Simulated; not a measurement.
Species: Mt. Configuration: [Rn] 5f14 6d7 7s1.5 7p0.5 (fractional occupations, a model configuration).

Method: scalar-relativistic Kohn-Sham, PBE, spin-polarised, spherical densities, point nucleus; open shells are filled with parallel spins first (spin-orbit coupling, left out, can overturn this in heavy ions); computed with a radial shooting solver on a logarithmic mesh with Libxc functionals.

Energy parts (eV):
total: -1189197.60
kinetic: 1561063.56
electron-nucleus: -3159190.04
Hartree: 426596.48
exchange-correlation: -17667.59

Orbitals (lengths in bohr, moments of r in powers of bohr):
| orbital | occ. | eigenvalue (eV) | <r> |
|---|---|---|---|
| 1s up | 1 | -179641.0 | 0.01026 |
| 1s down | 1 | -179640.9 | 0.01026 |
| 2s up | 1 | -36087.54 | 0.04311 |
| 2s down | 1 | -36087.46 | 0.04311 |
| 2p up | 3 | -27449.10 | 0.04307 |
| 2p down | 3 | -27449.02 | 0.04307 |
| 3s up | 1 | -9587.994 | 0.1124 |
| 3s down | 1 | -9587.959 | 0.1124 |
| 3p up | 3 | -7278.500 | 0.1216 |
| 3p down | 3 | -7278.465 | 0.1216 |
| 3d up | 5 | -5831.555 | 0.1120 |
| 3d down | 5 | -5831.493 | 0.1120 |
| 4s up | 1 | -2691.285 | 0.2401 |
| 4s down | 1 | -2691.210 | 0.2401 |
| 4p up | 3 | -1945.137 | 0.2683 |
| 4p down | 3 | -1945.070 | 0.2683 |
| 4d up | 5 | -1394.079 | 0.2770 |
| 4d down | 5 | -1393.998 | 0.2770 |
| 4f up | 7 | -870.6361 | 0.2640 |
| 4f down | 7 | -870.5594 | 0.2640 |
| 5s up | 1 | -675.0780 | 0.4770 |
| 5s down | 1 | -674.9011 | 0.4770 |
| 5p up | 3 | -429.7577 | 0.5510 |
| 5p down | 3 | -429.6035 | 0.5510 |
| 5d up | 5 | -232.1542 | 0.6252 |
| 5d down | 5 | -232.0011 | 0.6250 |
| 6s up | 1 | -114.4668 | 0.9967 |
| 6s down | 1 | -113.7769 | 0.9933 |
| 6p up | 3 | -52.2120 | 1.263 |
| 5f up | 7 | -51.0623 | 0.7770 |
| 6p down | 3 | -50.8517 | 1.255 |
| 5f down | 7 | -50.7291 | 0.7740 |
| 7s up | 1 | -9.7579 | 2.614 |
| 7s down | 0.5 | -7.9869 | 2.689 |
| 6d up | 5 | -7.6652 | 1.954 |
| 6d down | 2 | -5.7438 | 1.981 |
| 7p up | 0.5 | -1.8946 | 4.527 |

The highest occupied level is 7p up at -1.895 eV. Summed over all electrons, <r^2> = 88.36 bohr^2, which gives a Langevin (diamagnetic) susceptibility term of -70 x 10^-6 cm^3/mol. Spin moment in Bohr magnetons: 4.

Run time: the calculation behind this took 0.46 s of wall time on one thread (processor not recorded).
